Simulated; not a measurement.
Values are calculated unless marked as measured or tabulated.
All-electron atom: Li in [He] 2s1. Code: a radial shooting solver on a logarithmic mesh with Libxc functionals. Model: Dirac Kohn-Sham, BLYP, spin-unpolarised, spherical densities, finite nucleus; Fermi nuclear charge, rms radius 2.444 fm.

Unscreened Slater integrals over Kohn-Sham orbitals (eV). Large and small components are both included.

integral           value
F0(2s1/2,2s1/2)   6.3661
F0(2s1/2,1s1/2)   8.9992
G0(2s1/2,1s1/2)  0.51565
F0(1s1/2,1s1/2)   44.433

Run time: the run behind this took 0.03 s on one thread (processor not recorded).
